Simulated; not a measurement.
One change: `C[N](C)[Mg][NH2]` becomes `C[N](C)[SnH2][OH]`.

PBE0-D4/def2-TZVP geometries, multiplicity 1. Each molecule was computed in one conformer, which needn't be the lowest.

Elements past krypton have def2 core potentials.

```json
{"property": "LUMO energy (PBE/def2-TZVPP) / eV", "`C[N](C)[Mg][NH2]`": "-1.54"}
{"property": "HOMO energy (ωB97M-V/def2-TZVPP) / eV", "`C[N](C)[Mg][NH2]`": "-7.66"}
{"property": "size of the dipole moment (B3LYP/def2-TZVPP) / D", "`C[N](C)[Mg][NH2]`": "0.61"}
{"property": "HOMO–LUMO gap (PBE/def2-TZVPP) / eV", "`C[N](C)[Mg][NH2]`": "2.60"}
{"property": "HOMO–LUMO gap (ωB97M-V/def2-TZVPP) / eV", "`C[N](C)[Mg][NH2]`": "8.08"}
{"property": "size of the dipole moment (PBE/def2-TZVPP) / D", "`C[N](C)[Mg][NH2]`": "0.64"}
```

Task: What does the change do to each property? (An estimate is asked.)

Result: the program gave:
```tsv
property	`C[N](C)[SnH2][OH]`	shift
LUMO energy (PBE/def2-TZVPP) / eV	-1.00	0.54
HOMO energy (ωB97M-V/def2-TZVPP) / eV	-8.49	-0.83
size of the dipole moment (B3LYP/def2-TZVPP) / D	1.87	1.26
HOMO–LUMO gap (PBE/def2-TZVPP) / eV	3.91	1.31
HOMO–LUMO gap (ωB97M-V/def2-TZVPP) / eV	9.73	1.65
size of the dipole moment (PBE/def2-TZVPP) / D	1.76	1.12
```

With PBE0 the HOMO falls by 0.84 eV and the LUMO rises by 0.66 eV, so the gap widens by about 1.50 eV. PBE moves the HOMO by -0.76 eV and ωB97M-V by -0.83 eV. Dipoles are sizes alone; their direction can turn.

B3LYP here is the variant with VWN-RPA as its local correlation; programs differ in this.

Positive LUMOs are unbound, so they and the gaps depend on the basis.

Wall times of runs on species here (13 to 14 atoms): PBE0-D4/def2-TZVPP single point (2 runs), 1.7 to 1.8 s each on 2 to 4 threads, plus one NVIDIA H100 GPU for one of the runs; B97M-V/def2-TZVPP single point, 4.1 s on 4 threads; PBE0-D4/def2-TZVP relaxation (2 runs), 14 to 16 s each on 2 to 4 threads, plus one NVIDIA H100 GPU for one of the runs; PBE0-D4/def2-TZVP vibrational analysis, 96 s on 4 threads. They ran on AMD EPYC 7R13 or Intel Xeon 6975P-C. The hosts and some GPUs were shared, and the program was a development build.
